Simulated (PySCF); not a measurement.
Results of a calculation; reference values are marked as such.
# C2H8ClSi2

The system: C2H8ClSi2, a small molecule (built as: Si site whose three back bonds go to CH3, CH2SiH3, Cl); neutral, doublet. The structure, one conformer, was relaxed in the gas phase by PBE0-D3(BJ)/def2-SVP. No frequency run checks that it is a minimum.

SMILES: C[Si](Cl)C[SiH3]

Coordinates in Å:
```
Si1    -1.034    0.093   -1.050
C2     -1.810    0.906    0.455
C3      0.846    0.133   -0.999
Si4     1.628   -0.665    0.525
Cl5    -1.637   -1.907   -1.087
H6     -2.907    0.837    0.406
H7     -1.474    0.414    1.382
H8     -1.531    1.971    0.503
H9      1.235   -0.369   -1.901
H10     1.166    1.189   -1.052
H11     1.220    0.081    1.755
H12     3.120   -0.628    0.427
H13     1.185   -2.084    0.659
```

EPR values by unrestricted B3LYP, IGLO-III on C Cl Si, pcH-1 on H.

**Question.** Predict g and the largest hyperfine couplings. Where does the spin sit?

**Answer.** g = 2.0021, 2.0053, 2.0063. The spin sits on Si1 (81 %, bonded to 2 C + 1 Cl) by Mulliken populations.
```csv
atom,isotope,isotropic (MHz),"dipolar, principal values (MHz)"
Si1,29Si,-658.0,"-147.1, 73.2, 74.0"
C2,13C,52.8,"-6.3, -5.8, 12.1"
H7,1H,52.1,"-4.4, 0.0, 4.4"
Cl5,35Cl,20.8,"-16.8, -15.9, 32.7"
C3,13C,37.8,"-6.5, -6.2, 12.6"
Si4,29Si,-33.9,"-9.3, 4.3, 5.0"
```

**Question.** How do the isotropic couplings move with BHandHLYP?

**Answer.** Si1 -658.0 to -696.4 MHz, C2 52.8 to 54.1 MHz, H7 52.1 to 51.2 MHz, Cl5 20.8 to 23.9 MHz.

Of two timed runs behind this (inputs of 13 atoms), the shorter took 41 s of wall time and the longer 44 s, on one thread of Intel Xeon 6975P-C. The hosts were shared, so the times are rough.
